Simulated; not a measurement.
The gradient vanishes at this geometry of [SOF]+.

```xyz
3

S      0.0000     0.0000     0.0643
O      0.0000     0.0000     1.4779
F      0.0000     0.0000    -1.5422
```
Charge +1, spin multiplicity 1.

**Question.** Is this stationary point a minimum or a saddle point for r2SCAN/def2-TZVP, restricted as run? Give the evidence from the Hessian.

**Answer.** Saddle of order 2, 542i, 542i cm⁻¹. Vibrational wavenumbers (cm⁻¹): 542i, 542i, 670, 1354. The lowest imaginary mode moves mainly O2, S1, F3. Stepping along it and relaxing lowers the energy by 55.9 kcal/mol: the bonds are kept, in a shape that is bent, 112° (that point against this one: F–S 1.52 against 1.61 Å; sorted bond angles differing by up to 68°), and the point group is then Cs (minimum).
